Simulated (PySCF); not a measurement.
B(Me)2(OH)(NH3) (C₂H₁₀BNO), SMILES CB(C)O.N (of its parts, which are bonded in the computed structure), neutral, multiplicity 1. Geometry: PBE0-D3(BJ)/def2-SVP. The structure was generated by enumeration; whether it is a known compound was not checked. One conformer was computed; it need not be the lowest.

Calculation: PBE0-D3(BJ)/def2-SVP (PySCF).

Harmonic wavenumbers (cm⁻¹): 161, 196, 212, 235, 260, 294, 321, 363, 392, 482, 685, 688, 778, 786, 834, 863, 952, 991, 1192, 1211, 1242, 1319, 1324, 1435, 1446, 1451, 1458, 1609, 1619, 3011, 3024, 3094, 3104, 3123, 3130, 3485, 3620, 3630, 3935. Rotational constants (GHz): 4.210, 4.099, 3.918; symmetry number 1.

### Question
Work out the zero-point energy and the ideal-gas rigid-rotor harmonic-oscillator thermochemistry at 298.15 K and 1 atm.

### Answer
ZPE = ½ Σ hcν = ½ × 57957 cm⁻¹ = 82.85 kcal/mol. H − E(el) = 88.46 kcal/mol. Entropy in cal/(mol K): translation 38.86, rotation 25.97, vibration 17.67, total 82.50. G − E(el) = 63.86 kcal/mol. Cp = 31.04 cal/(mol K).
